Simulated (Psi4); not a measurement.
The Psi4 input:
```
memory 2 GB

molecule {
0 1
B    -0.91491923    0.11210003   -0.01661920
N     0.73087909   -0.08955061    0.01327617
H    -1.31399349   -0.64168266   -0.84737361
H    -1.09154966    1.25500958   -0.29974635
H    -1.29004994   -0.16052617    1.07999077
H     0.93390981   -1.05286399    0.25124010
H     1.12008257    0.53455889    0.70957279
H     1.10004319    0.13185843   -0.90352092
}

set {
  basis sto-3g
}

energy('scs-mp2')
print_variables()
```

### Question
What does this run give for the number of basis functions, MP2 correlation energy, total energy, nuclear repulsion energy?

### Answer

The number of basis functions is 16. The plain (unscaled) MP2 correlation energy is -0.0991 Eh. The total energy is that of SCS-MP2, -81.7074 Eh, which contains the spin-scaled correlation energy of -0.1117 Eh instead. The nuclear repulsion energy is 40.7880 Eh.
